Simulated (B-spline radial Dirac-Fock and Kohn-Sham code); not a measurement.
These are calculated numbers from a B-spline atomic structure program; the model is Dirac-Fock densities.

Question: This computed X-ray form factor belongs to an atom or ion in its tabulated ground configuration. Which?

```csv
sin θ/λ (Å⁻¹),f₀
0.3,4.791
0.45,4.549
1,3.307
1.1,3.081
1.2,2.868
1.4,2.490
1.6,2.183
3,1.311
3.5,1.178
```

Answer: Sc¹⁶⁺, with 5 electrons in [He] 2s2 2p1. f₀ tends to the number of electrons as s goes to zero, which the first rows give only roughly, and the rate of fall reflects the nuclear charge, 21.

Question: This computed X-ray form factor belongs to an atom or ion in its tabulated ground configuration. Which?

```csv
sin θ/λ (Å⁻¹),f₀
0.05,63.835
0.25,60.115
0.3,58.550
0.45,52.917
0.6,46.673
1.2,26.670
1.6,19.664
3,11.019
6,4.640
```

Answer: At²¹⁺, with 64 electrons in [Kr] 4d10 4f14 5s2 5p2. f₀ tends to the number of electrons as s goes to zero, which the first rows give only roughly, and the rate of fall reflects the nuclear charge, 85.

Question: This computed X-ray form factor belongs to an atom or ion in its tabulated ground configuration. Which?

```
sin θ/λ (Å⁻¹)      f₀
         0.15  76.828
          0.2  75.226
         0.35  68.573
          0.4  65.974
          0.5  60.604
            1  39.268
          1.6  26.081
            3  13.482
            4  10.283
```

Answer: Fm²¹⁺, with 79 electrons in [Xe] 4f14 5d10 6s1. f₀ tends to the number of electrons as s goes to zero, which the first rows give only roughly, and the rate of fall reflects the nuclear charge, 100.
